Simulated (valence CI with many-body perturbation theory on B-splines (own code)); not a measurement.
Sensitivity of CI+MBPT for Nd38+

Calculated by relativistic CI+MBPT: four valence electrons over a frozen Dirac-Fock core [Ar], a basis of 6 s, 6 p, 5 d, 5 f, 1 g functions for each j, with the one-electron correlation potential Σ1 (screened to all orders), the two-electron term Σ2, the three-electron term Σ3, Breit, model QED; selected single and double excitations, second order for the rest, scaled by the run's own slope (own B-spline code, finite nucleus).

The last digits are not significant, and no measured levels were compared; by estimate large intervals hold to a few tenths of a per cent, small ones and those within an open d or f shell to about a per cent. Only levels of the ground parity were solved; by the run's estimate the other parity begins above the list, which can be wrong where configurations are misplaced.

The reference run has the lowest level (3d3/2^4) J=0 and an ionisation energy of 2758.70 eV. Its largest variational space holds 8174 state functions.

Levels are named by their leading jj configuration (3d3/2^4 stands for four electrons in 3d with j = 3/2), which in mixed levels can hold well under half, so a name can repeat and another be missing. Letters in brackets count levels of one name in rising energy.

Changed runs:
A. logarithmic knot step 0.27 → 0.2
B. core polarisation of operators on → off
C. size limit of the variational space 10000 → 1500
D. closed core [Ar] → [Ar] 3d1 (bad on purpose)

Excitation energies of the reference run in cm⁻¹, and shifts in cm⁻¹:

```
                    Level  Reference        A  B        C
      (3d3/2^3 3d5/2) J=1     158994     +0.3  0     +107
      (3d3/2^3 3d5/2) J=2     231219     +0.3  0     +198
      (3d3/2^3 3d5/2) J=4     235748     +0.3  0     +305
      (3d3/2^3 3d5/2) J=3     257787     +0.3  0     +247
    (3d3/2^2 3d5/2^2) J=0     375410     +0.6  0     -0.1
(3d3/2^2 3d5/2^2) J=4 [a]     391819     +0.6  0     +248
(3d3/2^2 3d5/2^2) J=2 [a]     397398     +0.5  0     +258
(3d3/2^2 3d5/2^2) J=3 [a]     407118     +0.6  0     +254
    (3d3/2^2 3d5/2^2) J=5     433356     +0.6  0     +325
    (3d3/2^2 3d5/2^2) J=1     451055     +0.6  0     +178
    (3d3/2^2 3d5/2^2) J=6     451932     +0.6  0     -5.4
(3d3/2^2 3d5/2^2) J=4 [b]     480503     +0.6  0     +344
   Ionisation energy (eV)    2758.70  +0.0015  0  +0.0029
```

No effect on these energies: B.

Run D: It gave no result: the perturbation theory needs a core of closed shells. The program said: "the core must hold closed shells only".

Time and hardware: 4 of the runs behind this needed 14 to 20 s of wall time each, on one thread of Arm Neoverse V1. The hosts were shared, so the times are rough.
